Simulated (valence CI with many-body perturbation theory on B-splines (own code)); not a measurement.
# Level structure of Lv¹⁰¹⁺

Computed by valence CI with perturbative core correlation (CI+MBPT): five valence electrons over a frozen Dirac-Fock core [Ne], a basis of 11 s, 11 p, 10 d, 8 f, 5 g, 2 h functions for each j, with the one-electron correlation potential Σ1 (screened to all orders), the two-electron term Σ2, the three-electron term Σ3, Breit, model QED; selected single and double excitations, second order for the rest, scaled by the run's own slope (own B-spline code, finite nucleus).

The last digits are not significant, and no measured levels were compared; by estimate large intervals hold to a few tenths of a per cent, small ones and those within an open d or f shell to about a per cent. Among the levels kept, up to 4100 cm⁻¹ of a level comes from second order outside the variational space, and about a tenth of that is noise between levels of different J, which matters for small intervals. The start configuration was taken from a lighter ion of the sequence.

Levels 1 to 45 of 195, with energies above the lowest level, (3s^2 3p1/2^2 3p3/2) J=3/2. "Leading %" is the weight of the configuration and term that name the level; weights of strongly mixed levels are sums over their largest components and can fall short, so below about 35 % the name and the second component can differ from the true leading terms, or belong to a minority configuration. In the jj column 3d3/2^4 stands for four electrons in 3d with j = 3/2. Lifetimes count E1, E2, E3, M1 and M2 decay at the calculated energies, and are blank where another channel may lead or the interval is too uncertain; long ones can be off by a factor of two.

| No. | Configuration | Term | J | E (eV) | Leading % | Leading jj | Lifetime |
| --- | --- | --- | --- | --- | --- | --- | --- |
| 1 | 3s2 3p3 | 2P° | 3/2 | 0.0 | 50 | 3s^2 3p1/2^2 3p3/2 (100 %) |  |
| 2 | 3s2 3p2 3d | 2D | 3/2 | 415.3 | 44 | 3s^2 3p1/2^2 3d3/2 (100 %) | 27.7 ps |
| 3 | 3s2 3p2 3d | 2D | 5/2 | 1077.9 | 37 | 3s^2 3p1/2^2 3d5/2 (100 %) | 233 fs |
| 4 | 3s2 3p3 | 4S° | 3/2 | 3643.6 | 55 | 3s^2 3p1/2 3p3/2^2 (100 %) | 2.62 ps |
| 5 | 3s2 3p3 | 2D° | 5/2 | 3659.5 | 100 | 3s^2 3p1/2 3p3/2^2 (100 %) | 3.77 ps |
| 6 | 3s2 3p3 | 2P° | 1/2 | 3689.3 | 100 | 3s^2 3p1/2 3p3/2^2 (100 %) | 3.92 ps |
| 7 | 3s 3p4 | 4P | 5/2 | 3986.2 | 64 | 3s 3p1/2^2 3p3/2^2 (94 %) | 31.4 fs |
| 8 | 3s 3p4 | 2P | 3/2 | 4028.1 | 29 | 3s 3p1/2^2 3p3/2^2 (53 %) | 18.7 fs |
| 9 | 3s 3p4 | 2S | 1/2 | 4039.6 | 50 | 3s 3p1/2^2 3p3/2^2 (75 %) | 19.4 fs |
| 10 | 3s2 3p2 3d | 4F | 5/2 | 4046.7 | 46 | 3s^2 3p1/2 3p3/2 3d3/2 (98 %) | 3.79 ps |
| 11 | 3s2 3p2 3d | 4D | 1/2 | 4056.7 | 72 | 3s^2 3p1/2 3p3/2 3d3/2 (93 %) | 728 fs |
| 12 | 3s2 3p2 3d | 4F | 3/2 | 4057.3 | 26 | 3s^2 3p1/2 3p3/2 3d3/2 (84 %) | 32.7 fs |
| 13 | 3s2 3p2 3d | 2G | 7/2 | 4065.0 | 59 | 3s^2 3p1/2 3p3/2 3d3/2 (100 %) | 18.9 ps |
| 14 | 3s2 3p2 3d | 2D | 5/2 | 4130.8 | 38 | 3s^2 3p1/2 3p3/2 3d3/2 (96 %) | 3.44 fs |
| 15 | 3s2 3p2 3d | 2P | 1/2 | 4156.4 | 33 | 3s^2 3p1/2 3p3/2 3d3/2 (82 %) | 2.36 fs |
| 16 | 3s2 3p2 3d | 2D | 3/2 | 4162.6 | 25 | 3s^2 3p1/2 3p3/2 3d3/2 (69 %) | 1.58 fs |
| 17 | 3s 3p3 3d | 4D° | 5/2 | 4394.0 | 28 | 3s 3p1/2^2 3p3/2 3d3/2 (98 %) | 975 fs |
| 18 | 3s 3p3 3d | 4D° | 3/2 | 4396.5 | 30 | 3s 3p1/2^2 3p3/2 3d3/2 (98 %) | 143 fs |
| 19 | 3s 3p3 3d | 4P° | 1/2 | 4403.1 | 47 | 3s 3p1/2^2 3p3/2 3d3/2 (99 %) | 895 fs |
| 20 | 3s 3p3 3d | 2F° | 7/2 | 4414.0 | 29 | 3s 3p1/2^2 3p3/2 3d3/2 (99 %) | 1.96 ps |
| 21 | 3s 3p3 3d | 2D° | 3/2 | 4442.2 | 21 | 3s 3p1/2^2 3p3/2 3d3/2 (83 %) | 20.7 fs |
| 22 | 3s2 3p 3d2 | 4G° | 5/2 | 4448.6 | 24 | 3s 3p1/2^2 3p3/2 3d3/2 (52 %) | 20.2 fs |
| 23 | 3s 3p3 3d | 4D° | 1/2 | 4465.2 | 37 | 3s 3p1/2^2 3p3/2 3d3/2 (83 %) | 9.28 fs |
| 24 | 3s2 3p 3d2 | 4G° | 5/2 | 4496.6 | 25 | 3s^2 3p1/2 3d3/2^2 (51 %) | 3.32 fs |
| 25 | 3s2 3p 3d2 | 2P° | 1/2 | 4575.7 | 42 | 3s^2 3p1/2 3d3/2^2 (83 %) | 2.53 fs |
| 26 | 3s2 3p 3d2 | 2D° | 3/2 | 4589.1 | 35 | 3s^2 3p1/2 3d3/2^2 (81 %) | 1.58 fs |
| 27 | 3s2 3p2 3d | 4D | 7/2 | 4687.0 | 49 | 3s^2 3p1/2 3p3/2 3d5/2 (100 %) | 4.40 ps |
| 28 | 3s2 3p2 3d | 2G | 9/2 | 4705.5 | 66 | 3s^2 3p1/2 3p3/2 3d5/2 (100 %) | 24.3 ps |
| 29 | 3s2 3p2 3d | 2P | 3/2 | 4711.9 | 49 | 3s^2 3p1/2 3p3/2 3d5/2 (100 %) | 284 fs |
| 30 | 3s2 3p2 3d | 2F | 5/2 | 4718.1 | 41 | 3s^2 3p1/2 3p3/2 3d5/2 (100 %) | 317 fs |
| 31 | 3s2 3p2 3d | 4P | 5/2 | 4742.3 | 43 | 3s^2 3p1/2 3p3/2 3d5/2 (99 %) | 123 fs |
| 32 | 3s2 3p2 3d | 2F | 7/2 | 4750.5 | 70 | 3s^2 3p1/2 3p3/2 3d5/2 (100 %) | 139 fs |
| 33 | 3s2 3p2 3d | 2D | 3/2 | 4767.8 | 59 | 3s^2 3p1/2 3p3/2 3d5/2 (100 %) | 197 fs |
| 34 | 3s2 3p2 3d | 2P | 1/2 | 4770.4 | 54 | 3s^2 3p1/2 3p3/2 3d5/2 (99 %) | 166 fs |
| 35 | 3s 3p2 3d2 | 4F | 3/2 | 4820.8 | 44 | 3s 3p1/2^2 3d3/2^2 (100 %) | 4.11 ps |
| 36 | 3s 3p2 3d2 | 4F | 5/2 | 4840.2 | 21 | 3s 3p1/2^2 3d3/2^2 (100 %) | 1.61 ps |
| 37 | 3s 3p2 3d2 | 4P | 1/2 | 4881.0 | 41 | 3s 3p1/2^2 3d3/2^2 (100 %) | 2.82 ps |
| 38 | 3s 3p3 3d | 4F° | 9/2 | 5026.6 | 52 | 3s 3p1/2^2 3p3/2 3d5/2 (100 %) | 9.57 ps |
| 39 | 3s 3p3 3d | 2D° | 5/2 | 5061.1 | 30 | 3s 3p1/2^2 3p3/2 3d5/2 (97 %) | 38.4 fs |
| 40 | 3s 3p3 3d | 4D° | 7/2 | 5073.9 | 36 | 3s 3p1/2^2 3p3/2 3d5/2 (97 %) | 133 fs |
| 41 | 3s 3p3 3d | 2D° | 3/2 | 5083.6 | 36 | 3s 3p1/2^2 3p3/2 3d5/2 (95 %) | 48.9 fs |
| 42 | 3s 3p3 3d | 2F° | 7/2 | 5096.1 | 27 | 3s 3p1/2^2 3p3/2 3d5/2 (83 %) | 10.8 fs |
| 43 | 3s2 3p 3d2 | 4F° | 5/2 | 5118.5 | 18 | 3s 3p1/2^2 3p3/2 3d5/2 (52 %) | 44.4 fs |
| 44 | 3s 3p3 3d | 2P° | 1/2 | 5122.7 | 45 | 3s 3p1/2^2 3p3/2 3d5/2 (94 %) | 188 fs |
| 45 | 3s 3p3 3d | 2P° | 3/2 | 5125.5 | 28 | 3s 3p1/2^2 3p3/2 3d5/2 (82 %) | 15.6 fs |

The ionisation energy to 3s2 3p2 3P_0 of the next ion comes out as 17486 eV. All 195 levels together are meant to be complete up to 9075.6 eV.

Run time: the run behind this took 2.7 min on one thread of Arm Neoverse V2. The host was shared, so the time is rough.
